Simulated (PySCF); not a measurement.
## Telling isomers of C4H9N3Si apart by NMR

All values are calculated (PySCF 2.14.0 with density-fitted response routines): GFN2-xTB structure, σ from GIAO-PBE0/pcSseg-1. One computed conformer, no relativistic terms, fast rotation and ring inversion assumed for equivalent nuclei, in vacuum.

Referencing at the same level of theory: 1H (31.72 ppm), 13C (186.93 ppm) against TMS. Where no couplings were computed, multiplicities follow the n + 1 count of equivalent neighbours, and m marks all less simple cases (inequivalent or close neighbours, rings, F or P nearby). Shifts are as computed. Against solution values, carbons near 30 ppm lie about +3 ppm off and those near 130 ppm about +5 ppm. Of 1211 compounds with measured shifts, 218 miss one by over three times the rms of a fit or turn the order of signals round; such compounds aren't used in these exercises. OH and NH positions are gas-phase values without hydrogen bonding to other molecules.

(1) Tabulate the signals of `C=C(C)[Si](N)(N)C#N`, `CCn1ncc([SiH3])n1`, `CCn1cc([SiH3])nn1`, `Cc1nn(C)nc1[SiH3]`, `CCn1nncc1[SiH3]` and their relative energies.

(2) What is the quickest way to tell C=C(C)[Si](N)(N)C#N from CCn1ncc([SiH3])n1?

(3) What is the quickest way to tell Cc1nn(C)nc1[SiH3] from CCn1nncc1[SiH3]?

(4) What is the quickest way to tell CCn1ncc([SiH3])n1 from CCn1nncc1[SiH3]?

## Answers

(1) 
```json
{"SMILES": "C=C(C)[Si](N)(N)C#N", "carbon types": "2×C 1×CH2 1×CH3", "δC": "151.6, 137.8, 126.4, 24.2", "δH": "6.15 (m, 1H), 6.10 (m, 1H), 2.02 (s, 3H), 0.75 (br s, 4H)", "E rel. (kcal/mol)": "0.0"}
{"SMILES": "CCn1ncc([SiH3])n1", "carbon types": "1×C 1×CH 1×CH2 1×CH3", "δC": "146.6, 140.2, 51.4, 19.5", "δH": "7.78 (s, 1H), 4.58 (q, 2H), 4.55 (s, 3H), 1.46 (t, 3H)", "E rel. (kcal/mol)": "47.1"}
{"SMILES": "CCn1cc([SiH3])nn1", "carbon types": "1×C 1×CH 1×CH2 1×CH3", "δC": "140.3, 136.2, 46.0, 20.8", "δH": "7.74 (s, 1H), 4.62 (s, 3H), 4.56 (q, 2H), 1.48 (t, 3H)", "E rel. (kcal/mol)": "53.4"}
{"SMILES": "Cc1nn(C)nc1[SiH3]", "carbon types": "2×C 2×CH3", "δC": "157.6, 137.7, 41.2, 13.6", "δH": "4.49 (s, 3H), 4.20 (s, 3H), 2.55 (s, 3H)", "E rel. (kcal/mol)": "44.7"}
{"SMILES": "CCn1nncc1[SiH3]", "carbon types": "1×C 1×CH 1×CH2 1×CH3", "δC": "148.5, 127.0, 46.6, 20.0", "δH": "7.95 (s, 1H), 4.64 (q, 2H), 4.61 (s, 3H), 1.47 (t, 3H)", "E rel. (kcal/mol)": "52.0"}
```

Energies are electronic energies at PBE0/pcSseg-1 on these geometries, without zero-point or thermal terms, each for the one conformer computed, which needn't be the lowest.

(2) Both give the same number of carbon signals, but DEPT or the intensities differ. The first has a terminal =CH2 carbon at 137.8 ppm, the second an aromatic CH next to a ring nitrogen at 146.6 ppm. Their most deshielded carbons lie at 151.6 and 146.6 ppm. In the proton spectra the most deshielded non-exchanging signals are 6.15 (m, 1H) and 7.78 (s, 1H).

(3) Both give the same number of carbon signals, but DEPT or the intensities differ. The first has a substituted aromatic carbon next to a ring nitrogen (C) at 157.6 ppm, the second an aromatic CH next to a ring nitrogen at 148.5 ppm. In the proton spectra the most deshielded non-exchanging signals are 4.49 (s, 3H) and 7.95 (s, 1H).

(4) Both give the same number of carbon signals, with the same numbers of each carbon type, so the positions decide. The first has a substituted aromatic carbon next to a ring nitrogen (C) at 140.2 ppm, the second a substituted aromatic carbon next to a ring nitrogen (C) at 127.0 ppm. Their most deshielded carbons lie at 146.6 and 148.5 ppm.

Run times: 5 timed runs behind this (PBE0/pcSseg-1 NMR shielding; inputs of 17 atoms) needed 22 to 75 s of wall time each (median 31 s), on one thread of Arm Neoverse V1 or Arm Neoverse V2 (where recorded). Some hosts were shared, so the times are rough.
